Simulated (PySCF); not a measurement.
Ligand series L-Cu-X. All species are isolated molecules in the gas phase. One relaxed conformer stands for each flexible species; it need not be the lowest. Multiplicities are imposed; where one is given, others were not computed.

The numbers are results of B3LYP-D3(BJ)/def2-TZVP // TPSS-D3(BJ)/def2-SVP in PySCF, not measurements. B3LYP has the VWN-RPA correlation part, as in Gaussian. 

```json
[
 {"species": "L = CO, X = CH3 ([Cu(CO)(CH3)])", "LUMO (eV)": "-2.51", "HOMO (eV)": "-6.45", "coordination number": "2"},
 {"species": "L = CO, X = OH ([Cu(CO)(OH)])", "LUMO (eV)": "-2.59", "HOMO (eV)": "…", "coordination number": "…"},
 {"species": "L = CO, X = CN ([Cu(CO)(CN)])", "LUMO (eV)": "-3.44", "HOMO (eV)": "…", "coordination number": "2"},
 {"species": "L = NH3, X = H ([Cu(NH3)(H)])", "LUMO (eV)": "-0.74", "HOMO (eV)": "-5.55", "coordination number": "2"},
 {"species": "L = NH3, X = OH ([Cu(NH3)(OH)])", "LUMO (eV)": "…", "HOMO (eV)": "-5.42", "coordination number": "…"},
 {"species": "L = NH3, X = CN ([Cu(NH3)(CN)])", "LUMO (eV)": "-1.42", "HOMO (eV)": "-7.01", "coordination number": "2"},
 {"species": "L = H2O, X = F ([Cu(H2O)(F)])", "LUMO (eV)": "-1.72", "HOMO (eV)": "-6.44", "coordination number": "2"},
 {"species": "L = H2O, X = Cl ([Cu(H2O)(Cl)])", "LUMO (eV)": "…", "HOMO (eV)": "-6.45", "coordination number": "…"},
 {"species": "L = H2O, X = CH3 ([Cu(H2O)(CH3)])", "LUMO (eV)": "-1.17", "HOMO (eV)": "-5.53", "coordination number": "2"},
 {"species": "L = H2O, X = CN", "LUMO (eV)": "-1.95", "HOMO (eV)": "-7.22", "coordination number": "…"},
 {"species": "L = CNH, X = CN", "LUMO (eV)": "-2.36", "HOMO (eV)": "-7.73", "coordination number": "2"},
 {"species": "L = C2H4, X = OH", "LUMO (eV)": "-1.85", "HOMO (eV)": "-6.59", "coordination number": "…"}
]
```

Some entries are withheld; supply them.


- L = CO, X = OH ([Cu(CO)(OH)]), HOMO (eV): -6.97
- L = CO, X = OH ([Cu(CO)(OH)]), coordination number: 2
- L = CO, X = CN ([Cu(CO)(CN)]), HOMO (eV): -8.32
- L = NH3, X = OH ([Cu(NH3)(OH)]), LUMO (eV): -0.96
- L = NH3, X = OH ([Cu(NH3)(OH)]), coordination number: 2
- L = H2O, X = Cl ([Cu(H2O)(Cl)]), LUMO (eV): -1.79
- L = H2O, X = Cl ([Cu(H2O)(Cl)]), coordination number: 2
- L = H2O, X = CN, coordination number: 2
- L = C2H4, X = OH, coordination number: 3
